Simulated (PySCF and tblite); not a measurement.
Results of a calculation; reference values are marked as such.
# C5H8OS, numbered as in [SH:1][C@@H:2]1[CH2:3][C@@H:4]2[O:5][C@@H:6]2[CH2:7]1: conformational analysis

Level: PBE0-D3(BJ)/pcSseg-1//GFN2-xTB, thermal terms from GFN2-xTB, symmetry numbers and mirror pairs counted. Conformers within 3 kcal/mol (GFN2-xTB free energy) were kept, 10 at most. GIAO shieldings: PBE0/pcSseg-1. Shifts are against TMS (¹H), TMS (¹³C) at the same level; of two unlike H on one atom, a is the less shielded. Codes: tblite and PySCF.

Torsions listed: H1–S1–C2–C3. The 5-ring runs over atoms 2–3–4–6–7.

```json
{"conformer": "1", "shape": "5-ring envelope (ring torsions -16, 0, 16, -25, 25°); 59°", "symmetry": "Cs", "E(GFN2) kcal/mol": "0.00", "E(DFT) kcal/mol": "0.00", "G(298.15 K) kcal/mol": "0.00", "weight %": "99.7", "dipole D": "3.18"}
{"conformer": "2", "shape": "5-ring envelope (ring torsions 16, 0, -16, 26, -26°); 61°", "symmetry": "Cs", "E(GFN2) kcal/mol": "2.70", "E(DFT) kcal/mol": "3.86", "G(298.15 K) kcal/mol": "3.38", "weight %": "0.3", "dipole D": "1.79"}
```

Weights (%) against temperature:

| T (K) | 1 | 2 | S(mix) cal/mol/K |
| --- | --- | --- | --- |
| 220 | 100.0 | 0.0 | 0.01 |
| 260 | 99.9 | 0.1 | 0.02 |
| 298.15 | 99.7 | 0.3 | 0.04 |
| 340 | 99.3 | 0.7 | 0.08 |
| 380 | 98.8 | 1.2 | 0.13 |

Averaged shifts at 298.15 K. ¹H: 3.23 (H4/H6, 2H), 2.60 (H2, 1H), 2.34 (H3a/H7a, 2H), 2.07 (H3b/H7b, 2H) ppm. ¹³C: 55.8 (C4/C6), 42.7 (C3/C7), 39.3 (C2) ppm.

Coordinates of conformer 1 (Å):

```xyz
15

S     2.028   -0.530    1.172
C     1.046   -0.254   -0.351
C     0.453    1.165   -0.381
C    -0.953    0.989    0.153
O    -1.044    0.234    1.331
C    -1.307   -0.430    0.124
C    -0.144   -1.225   -0.430
H     1.016   -0.293    2.000
H     1.762   -0.416   -1.157
H     0.402    1.544   -1.403
H     1.044    1.856    0.220
H    -1.676    1.786    0.040
H    -2.319   -0.788   -0.013
H     0.047   -2.135    0.138
H    -0.358   -1.496   -1.466
```

Coordinates of conformer 2 (Å):

```xyz
15

S     2.502   -0.846    0.340
C     0.698   -0.835    0.077
C     0.270   -0.111   -1.211
C    -1.121    0.408   -0.891
O    -1.140    1.574   -0.118
C    -1.333    0.365    0.558
C    -0.087   -0.185    1.230
H     2.638    0.478    0.395
H     0.440   -1.894    0.007
H     0.268   -0.779   -2.069
H     0.935    0.729   -1.423
H    -1.921    0.299   -1.612
H    -2.305    0.219    1.012
H     0.482    0.634    1.673
H    -0.329   -0.904    2.010
```

H on N, O and S are left out: they exchange, and hydrogen bonds move them by several ppm. Shifts are unscaled: against experiment ¹³C can be off by 15 ppm or more and ¹H by 0.8 ppm.

Search and properties took 44 s on 1 thread of Arm Neoverse V1 (shared host) (rough), launched as `OMP_NUM_THREADS=1 python ens_run.py task.json out`.
